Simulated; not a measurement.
Conformers of `CO[Si](C)(C)C[Si](Cl)(Cl)OC`, each relaxed with PBE0-D4/def2-TZVP. CBS adds the triple-zeta coupled-cluster correction to the MP2 limit.

Not all of them had a frequency check.

Conformer A:

Cartesian coordinates in Å:
```
C 0.402 2.144 2.203
O 0.973 1.502 1.092
Si 0.785 -0.090 0.722
C 1.332 -1.165 2.150
C 1.828 -0.382 -0.787
C -1.029 -0.483 0.382
Si -1.888 0.421 -0.969
Cl -3.778 -0.366 -1.211
Cl -2.087 2.401 -0.530
O -1.125 0.362 -2.401
C -1.016 -0.768 -3.239
H -0.693 2.126 2.162
H 0.722 3.187 2.200
H 0.726 1.687 3.146
H 2.375 -0.964 2.410
H 1.250 -2.224 1.892
H 0.723 -0.997 3.042
H 1.755 -1.419 -1.126
H 1.515 0.271 -1.604
H 2.878 -0.175 -0.567
H -1.608 -0.338 1.302
H -1.100 -1.553 0.149
H -0.527 -0.454 -4.162
H -2.002 -1.175 -3.481
H -0.411 -1.552 -2.774
```

Conformer B:

Z-matrix (Å, degrees):
```
C
O 1 1.404
H 1 1.092 2 108.5
H 1 1.096 2 111.9 3 119.2
H 1 1.098 2 112.0 3 -119.1
Si 2 1.656 1 124.0 3 -178.0
C 6 1.868 2 110.3 1 50.4
C 6 1.855 2 105.8 1 171.5
C 6 1.886 2 108.2 1 -67.8
H 7 1.093 6 111.0 2 56.5
H 7 1.094 6 110.3 2 175.8
H 7 1.093 6 112.1 2 -64.6
H 8 1.093 6 111.1 2 175.7
H 8 1.092 6 110.8 2 55.7
H 8 1.093 6 110.4 2 -64.2
Si 9 1.842 6 116.4 2 -77.2
H 9 1.095 6 109.8 2 160.3
H 9 1.097 6 108.0 2 44.8
Cl 16 2.059 9 109.6 6 157.5
Cl 16 2.042 9 109.8 6 -83.6
O 16 1.620 9 115.2 6 34.8
C 21 1.414 16 126.9 9 68.3
H 22 1.094 21 111.2 16 44.9
H 22 1.093 21 110.3 16 -77.2
H 22 1.090 21 107.8 16 164.0
```

Q: Which is lowest in electronic energy at CCSD(T)/CBS (frozen core, def2 sets), and by how much? (Best estimate.)

A: the program gave: B; A lies 1.3 kJ/mol higher. Gaps under about 2 kJ/mol don't settle the order.

Q: Give the energies relative to B (kJ/mol) with ωB97M-V/def2-TZVPP, PBE/def2-TZVPP, PBE0/def2-TZVPP, B3LYP/def2-TZVPP, MP2/def2-TZVPP, CCSD(T)/def2-TZVPP, MP2/def2-QZVPP. (An estimate is asked.)

A: Computed: 
```
             level    A
ωB97M-V/def2-TZVPP  2.0
    PBE/def2-TZVPP  1.5
   PBE0/def2-TZVPP  1.4
  B3LYP/def2-TZVPP  0.7
    MP2/def2-TZVPP  1.6
CCSD(T)/def2-TZVPP  1.7
    MP2/def2-QZVPP  1.3
```

B3LYP here is the variant with VWN-RPA as its local correlation; programs differ in this.

Wall times of runs on species here (25 atoms): PBE0-D4/def2-TZVPP single point (2 runs), 4.3 to 6.5 s each; B97M-V/def2-TZVPP single point, 6.5 s; wB97M-V/def2-TZVPP single point (2 runs), 6 to 13 s each; MP2/def2-QZVPP single point (2 runs), 15 to 20 s each; PBE0-D4/def2-TZVP relaxation (2 runs), 36 to 38 s each; CCSD(T)/def2-TZVPP single point (2 runs), 2.9 to 3.6 min each. They ran on one NVIDIA H100 GPU, with 6 threads (processor not recorded). Some GPUs were shared with other jobs. The program was a development build.
